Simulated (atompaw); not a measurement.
**antimony (Sb): PAW (atompaw) pseudisation with PBE, scalar-relativistic reference atom.**

atompaw 4.2.0.5 input, output lines left out:

```
Sb 51
GGA-PBE scalarrelativistic loggrid 1500 logderivrange -10 5 376
5 5 4 0 0 0
5 1 2
0 0 0
c
c
c
c
v
c
c
v
v
c
v
2
1.70 1.30 1.20 1.50
y
-0.2
n
n
y
-2.55
n
custom polynom gramschmidtortho besselshape
3 1 troulliermartins
1.70
1.70
1.60
1.40
1.70
1.70
```

All-electron outer shells of the reference configuration (PBE, scalar-relativistic, ld1.x):

| shell | level (eV) | outermost node (bohr) | outermost maximum (bohr) |
| --- | --- | --- | --- |
| 4s | -157.36 | 0.39 | 0.73 |
| 4p | -110.31 | 0.39 | 0.76 |
| 4d | -42.01 | 0.38 | 0.84 |
| 5s | -20.64 | 0.95 | 1.88 |
| 5p | -11.99 | 1.04 | 2.24 |

What the tests gave:

* Cutoffs needed: 60 Ry and 100 Ry (the cutoffs (Ry, on a coarse ladder) from which the occupation-weighted sum of valence levels, in a spherical-Bessel basis at the reference potential, stays within 10 and 1 mRy of its value at 400 Ry)
* Ghost test: ghost states, extra bound levels that the all-electron valence spectrum of the same l lacks: p at -239.4 eV, s at -190.4 eV; a true bound ghost makes a file unfit for plane-wave use (spherical-Bessel basis up to 400 Ry, 20 bohr box)
* Lowest eigenvalue of the overlap operator: 0.32 (s channel)
* Overlap eigenvalues printed by atompaw (projector basis): 0.0693, 3.3, 10.6, 79.1, 5.31e+03, 1.17e+07
* Share of each valence orbital outside the PAW sphere: 5s 73 %, 4p 1 %, 5p 87 %, 4d 7 %

Generation and tests took about 1.5 s on one core of a shared server CPU.
